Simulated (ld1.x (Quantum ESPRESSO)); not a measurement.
# Building the ultrasoft potential for Tm (Z = 69) (BP86, scalar-relativistic).

```
Element                 : Tm (Z = 69)
Generator               : ld1.x (Quantum ESPRESSO) 7.5
Type                    : ultrasoft
Functional              : BP86
Relativity              : scalar-relativistic
Frozen core             : [Kr] 4d10 4f13
Valence charge          : 10
Reference configuration : 5s2 5p6 5d0 6s2 6p0
Partial waves           : 5s (bound): rcut 1.80, rcutus 2.20 bohr; 6s (bound): rcut 1.80, rcutus 2.20 bohr; 5p (bound): rcut 2.40, rcutus 2.55 bohr; 6p (bound, empty): rcut 2.40, rcutus 2.55 bohr; 5d (bound, empty): rcut 2.85, rcutus 3.10 bohr; 5d channel at 1.1 Ry: rcut 2.85, rcutus 3.10 bohr
Local potential         : all-electron potential smoothed inside 1.85 bohr (lloc = -1)
Core correction         : none
Augmentation charge     : PSQ, radius 1.80 bohr
```

All-electron outer shells of the reference configuration (BP86, scalar-relativistic, ld1.x):

```json
{"shell": "4d", "level (eV)": "-171.71", "outermost node (bohr)": "0.24", "outermost maximum (bohr)": "0.50"}
{"shell": "5s", "level (eV)": "-53.49", "outermost node (bohr)": "0.59", "outermost maximum (bohr)": "1.10"}
{"shell": "5p", "level (eV)": "-27.01", "outermost node (bohr)": "0.63", "outermost maximum (bohr)": "1.26"}
{"shell": "6s", "level (eV)": "-4.02", "outermost node (bohr)": "1.49", "outermost maximum (bohr)": "3.29"}
{"shell": "4f", "level (eV)": "-3.21", "outermost node (bohr)": "–", "outermost maximum (bohr)": "0.50"}
{"shell": "6p", "level (eV)": "-1.20", "outermost node (bohr)": "1.84", "outermost maximum (bohr)": "4.67"}
{"shell": "5d", "level (eV)": "-0.92", "outermost node (bohr)": "0.72", "outermost maximum (bohr)": "2.12"}
```

Task: Does the generator finish with these settings?

Result: No. ld1.x (Quantum ESPRESSO) 7.5 stopped with "chargeps: negative rho": the spherical valence density built from the smooth waves and the augmentation charge turned negative at some radius.

Timing: the run behind this lasted 0.23 s of wall time on one thread (processor not recorded).
